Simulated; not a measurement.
Consider the ligand exchange at a Ga–S bond: `[SiH3]B[S][GaH2]` + `CNC` → `C[N](C)[GaH2]` + `[SiH3]BS`.

Program: an electronic-structure code. Geometries: PBE0-D4/def2-TZVP. ΔE: electronic, gas phase. CCSD(T)/CBS adds triple-zeta CCSD(T) − MP2 to the extrapolated MP2 energy (def2 sets, frozen cores). Functionals use def2-TZVPP. B3LYP here is the variant with VWN-RPA as its local correlation; programs differ in this. HSE06 is defined as in plane-wave codes. For Ga outer-core shells are correlated without core-valence functions, which leaves a few kJ/mol of doubt a bond. Scalar relativity is left out up to krypton. One conformer a species, not always the lowest. Close contacts that the SMILES don't draw, and that count in the energies: H···Ga 1.98 Å in `[SiH3]B[S][GaH2]`.

| level | ΔE (kJ/mol) | difference from CCSD(T)/CBS |
| --- | --- | --- |
| LDA (SPW92) | 39.6 | 3.7 |
| PBE-D4 | 41.4 | 5.5 |
| revPBE-D4 | 39.3 | 3.4 |
| BLYP-D4 | 29.2 | -6.7 |
| B97M-V | 40.3 | 4.4 |
| PBE0-D4 | 45.7 | 9.8 |
| B3LYP-D4 | 34.0 | -1.9 |
| r2SCAN0-D4 | 44.2 | 8.3 |
| HSE06-D4 | 46.0 | 10.1 |
| BHLYP-D4 | 39.6 | 3.7 |
| CAM-B3LYP-D4 | 29.4 | -6.5 |
| ωB97X-V | 34.6 | -1.3 |
| ωB97M-V | 38.0 | 2.1 |
| B2PLYP | 31.0 | -4.9 |
| PBE-QIDH | 42.9 | 7.0 |
| PBE | 39.3 | 3.4 |
| revPBE | 37.6 | 1.7 |
| BLYP | 25.4 | -10.5 |
| r2SCAN | 39.9 | 4.0 |
| B3LYP | 30.4 | -5.5 |
| r2SCANh | 41.5 | 5.6 |
| r2SCAN0 | 43.7 | 7.8 |
| HSE06 | 44.1 | 8.2 |
| BHLYP | 33.8 | -2.1 |
| CAM-B3LYP | 27.3 | -8.6 |
| LC-ωPBE | 36.5 | 0.6 |
| RPA@PBE/def2-TZVPP | 29.3 | -6.6 |
| HF/def2-SVP | 23.9 | -12.0 |
| MP2/def2-SVP | 20.4 | -15.5 |
| CCSD/def2-SVP | 18.8 | -17.1 |
| CCSD(T)/def2-SVP | 18.9 | -17.0 |
| HF/def2-TZVPP | 31.5 | -4.4 |
| SCS-MP2/def2-TZVPP | 31.2 | -4.7 |
| CCSD(T)/def2-TZVPP | 34.2 | -1.7 |
| HF/def2-QZVPP | 30.5 | -5.4 |
| MP2/def2-QZVPP | 35.4 | -0.5 |
| SCS-MP2/def2-QZVPP | 32.1 | -3.8 |
| HF/CBS(def2) | 30.4 | -5.5 |
| MP2/CBS(def2) | 36.5 | 0.6 |
| CCSD/CBS(def2) | 34.5 | -1.4 |
| CCSD(T)/CBS | 35.9 | 0 |

Largest T1 diagnostic among the species: 0.016.

The D4 term adds +3.6 kJ/mol with B3LYP and +1.8 kJ/mol with PBE0; it sums over pairs of atoms, weighted by their polarisabilities, and B3LYP, whose exchange is more repulsive, gets the larger term. Leaving LDA and LC-ωPBE aside and taking each functional with its dispersion term where it has one, the values spread over 16.8 kJ/mol, from BLYP-D4 to HSE06-D4. From PBE to PBE0 (25 % exact exchange), in def2-TZVPP and without D4, ΔE moves by +4.6 kJ/mol.

CCSD(T)/CBS has its own doubt, a few kJ/mol and more with outer-core shells, so smaller differences from it don't rank the levels.

Wall times of runs on species here (8 to 12 atoms): revPBE-D4/def2-TZVPP single point (4 runs), 1.4 to 2.7 s each; PBE0-D4/def2-TZVPP single point (4 runs), 1.8 to 4.2 s each; CAM-B3LYP-D4/def2-TZVPP single point (4 runs), 2.2 to 4.7 s each; wB97X-V/def2-TZVPP single point (4 runs), 4.9 to 10 s each; MP2/def2-QZVPP single point (3 runs), 12 to 24 s each; PBE0-D4/def2-TZVP vibrational analysis (4 runs), 67 s to 2.8 min each. They ran on 2 to 4 threads of Arm Neoverse V1 (where recorded). Some hosts were shared with other jobs. The program was a development build.
